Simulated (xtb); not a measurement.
Br$_{2}$Zn, charge -1, doublet, at a GFN2-xTB geometry of the parent state (such geometries of metal compounds can be far from the true shape) (a state made from the parent by changing its charge; the spin is typed, not shown lowest).

The xtb input:
```
$ xtb mol.xyz --gfn 0 --chrg -1 --uhf 1 --json

# file mol.xyz
3

Zn    -0.00812161    -0.01195013    -0.01326557
Br    -0.24664341     1.76351145    -1.42520509
Br     0.25360479    -1.75326848     1.43657557
```

Task: What total energy does xtb with GFN0-xTB give?

Result: -9.5388 Eh

Task: Predict the partial charges in atom order from GFN0-xTB.

Result: Zn1 -0.20, Br2 -0.40, Br3 -0.40
